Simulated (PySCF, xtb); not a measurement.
B(F)3(NH3) (BF3H3N), SMILES FB(F)F.N (of its parts, which are bonded in the computed structure), neutral, multiplicity 1.

Harmonic wavenumbers (cm⁻¹) from GFN2-xTB (xtb) at its own minimum, in rising order: 58, 257, 257, 391, 392, 422, 596, 690, 690, 822, 1163, 1163, 1196, 1462, 1462, 3400, 3417, 3417.

Problem. What does PBE-D3(BJ)/def2-SVP (PySCF) give at its own minimum? (The exact figures need the calculation; the answer reports its results.)

Solution. 88, 260, 260, 424, 436, 436, 657, 760, 760, 870, 1228, 1260, 1260, 1561, 1561, 3381, 3510, 3510. Paired by order, the mean absolute difference is 56 cm⁻¹ and the zero-point energies are 30.4 and 31.8 kcal/mol.
